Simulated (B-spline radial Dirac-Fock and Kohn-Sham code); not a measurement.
## Magnetic form factor of the 4d shell of Ds⁶⁷⁺

System: Ds⁶⁷⁺ in the configuration [Kr] 4d7 (predicted ground configuration).

Input of the calculation (task.json; shells as n, l, electrons):

```json
{"items": [{
  "Z": 110,
  "q": 67,
  "cfg": [[1, 0, 2], [2, 0, 2], [2, 1, 6], [3, 0, 2], [3, 1, 6], [3, 2, 10], [4, 0, 2], [4, 1, 6], [4, 2, 7]],
  "A": 282,
  "rrms": 6.0522,
  "do": ["scatter"],
  "s": [0.0, 0.05, 0.1, 0.15, 0.2, 0.25, 0.3, 0.35, 0.4, 0.45, 0.5, 0.6, 0.7, 0.8, 0.9, 1.0, 1.1, 1.2, 1.4, 1.6, 1.8, 2.0, 2.5, 3.0, 3.5, 4.0, 5.0, 6.0],
  "pz": [0, 0.1, 0.2, 0.3, 0.4, 0.5, 0.6, 0.8, 1.0, 1.2, 1.4, 1.6, 1.8, 2.0, 2.5, 3.0, 4.0, 5.0, 7.0, 10.0, 15.0, 20.0, 30.0, 40.0, 60.0, 100.0],
  "hv_scatter": [1000, 2000, 5000, 8047.8, 20000, 200000, 500000, 1000000]
}]}
```

Command: `python xray_run.py task.json out`

Model: Dirac-Fock densities. Program: a radial atomic solver. ⟨j_K⟩ is the integral of the 4d radial density with the spherical Bessel function j_K(4πsr), s = sin θ/λ.

```
s (Å⁻¹)    ⟨j0⟩    ⟨j2⟩    ⟨j4⟩
      0  1.0000  0.0000  0.0000
   0.05  0.9988  0.0005  0.0000
    0.1  0.9950  0.0020  0.0000
   0.15  0.9888  0.0045  0.0000
    0.2  0.9802  0.0079  0.0000
   0.25  0.9692  0.0122  0.0001
    0.3  0.9559  0.0175  0.0001
   0.35  0.9405  0.0235  0.0002
    0.4  0.9229  0.0304  0.0003
   0.45  0.9033  0.0380  0.0005
    0.5  0.8818  0.0462  0.0008
    0.6  0.8338  0.0642  0.0016
    0.7  0.7799  0.0840  0.0029
    0.8  0.7216  0.1047  0.0048
    0.9  0.6600  0.1256  0.0074
      1  0.5965  0.1462  0.0107
    1.1  0.5325  0.1657  0.0149
    1.2  0.4690  0.1835  0.0199
    1.4  0.3484  0.2124  0.0324
    1.6  0.2418  0.2301  0.0476
```

Radial moments of the shell: ⟨r²⟩ = 0.06774, ⟨r⁴⟩ = 0.006706, ⟨r⁶⟩ = 0.0008661 in powers of bohr.
